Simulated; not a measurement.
The numbers below are computed, except where a source is named.
Th2+, configuration [Rn] 5f1 6d1. Level of theory: scalar-relativistic Kohn-Sham, PBE, spin-polarised, spherical densities, finite nucleus; open shells are filled with parallel spins first (spin-orbit coupling, left out, can overturn this in heavy ions); Fermi nuclear charge, rms radius 5.7848 fm (a radial shooting solver on a logarithmic mesh with Libxc functionals).

Local quantities along the radius. ELF = 1/(1 + alpha^2) is the electron localisation function; alpha = (tau - tau_W)/tau_unif compares the Pauli kinetic energy density with that of the uniform gas (summed over spins); r v_xc is r times the local exchange-correlation potential of spin up (hartree bohr); -r V(r) is the screened charge that the Kohn-Sham potential of spin up presents (atomic units); s = |grad rho|/(2 (3 pi^2)^(1/3) rho^(4/3)) is the reduced gradient. tau is taken from the large components.

r (bohr)	ELF	alpha	r v_xc	-r V(r)	s
0.00143	0.999	0.02531	-0.1933	89.15	0.7941
0.001679	0.999	0.02783	-0.2102	88.99	0.7491
0.00197	0.999	0.03104	-0.2293	88.80	0.7126
0.002293	0.999	0.03496	-0.2495	88.59	0.6852
0.002691	0.998	0.04035	-0.2728	88.34	0.6635
0.003158	0.998	0.04756	-0.2980	88.05	0.6491
0.003677	0.997	0.05684	-0.3236	87.72	0.6418
0.004314	0.995	0.07042	-0.3516	87.33	0.6408
0.005063	0.992	0.08993	-0.3802	86.88	0.6467
0.005894	0.986	0.1171	-0.4071	86.39	0.6586
0.006917	0.975	0.1601	-0.4342	85.80	0.6772
0.008117	0.951	0.2272	-0.4591	85.12	0.7005
0.009526	0.900	0.3338	-0.4806	84.34	0.7247
0.01109	0.805	0.4914	-0.4974	83.50	0.7413
0.01301	0.648	0.7367	-0.5115	82.50	0.7378
0.01527	0.475	1.051	-0.5229	81.37	0.6925
0.01778	0.364	1.321	-0.5343	80.16	0.5981
0.02086	0.337	1.403	-0.5585	78.73	0.4622
0.02448	0.401	1.221	-0.6115	77.14	0.3425
0.0285	0.527	0.9475	-0.6857	75.48	0.2859
0.03345	0.661	0.7160	-0.7682	73.53	0.2898
0.03925	0.735	0.5999	-0.8374	71.37	0.3372
0.04606	0.731	0.6059	-0.8830	68.98	0.4040
0.05362	0.643	0.7445	-0.9006	66.50	0.4606
0.06293	0.477	1.048	-0.8981	63.67	0.4687
0.07385	0.358	1.340	-0.9001	60.61	0.3794
0.08597	0.384	1.266	-0.9592	57.53	0.2539
0.1009	0.539	0.9246	-1.086	54.14	0.2037
0.1184	0.680	0.6864	-1.198	50.56	0.2582
0.1378	0.700	0.6543	-1.242	47.00	0.3591
0.1617	0.565	0.8770	-1.212	43.14	0.4563
0.1898	0.346	1.373	-1.141	39.18	0.4255
0.2227	0.324	1.444	-1.168	35.22	0.2323
0.2593	0.516	0.9677	-1.339	31.55	0.1518
0.3043	0.691	0.6685	-1.481	27.76	0.2305
0.3571	0.706	0.6452	-1.505	24.16	0.3716
0.4157	0.579	0.8520	-1.413	21.01	0.5076
0.4878	0.367	1.314	-1.266	18.00	0.5482
0.5725	0.332	1.418	-1.211	15.33	0.4038
0.6665	0.515	0.9708	-1.297	13.13	0.3233
0.7821	0.655	0.7255	-1.349	11.03	0.4018
0.9178	0.598	0.8193	-1.301	9.161	0.5379
1.077	0.430	1.151	-1.196	7.556	0.6240
1.254	0.350	1.364	-1.124	6.305	0.5867
1.471	0.446	1.115	-1.130	5.286	0.5208
1.727	0.615	0.7912	-1.150	4.499	0.5774
2.01	0.669	0.7041	-1.119	3.911	0.7466
2.359	0.577	0.8565	-1.023	3.434	1.027
2.768	0.363	1.325	-0.8750	3.069	1.422
3.223	0.168	2.226	-0.7231	2.811	1.928
3.782	0.064	3.831	-0.5918	2.626	2.643
4.438	0.024	6.331	-0.5057	2.518	3.696
5.208	0.008	10.85	-0.4495	2.453	5.580
6.063	0.002	20.75	-0.3725	2.373	9.208
7.115	0.000	51.12	-0.2550	2.255	17.61
8.35	0.000	164.7	-0.1450	2.145	38.22

On this mesh the ELF has minima near r = 0.021, 0.074, 0.22, 0.57, 1.3 bohr, which separate the shells, and maxima near 0.039 (0.74), 0.14 (0.70), 0.36 (0.71), 0.78 (0.66), 2.0 (0.67).

The calculation behind this needed 0.46 s on one thread (processor not recorded).
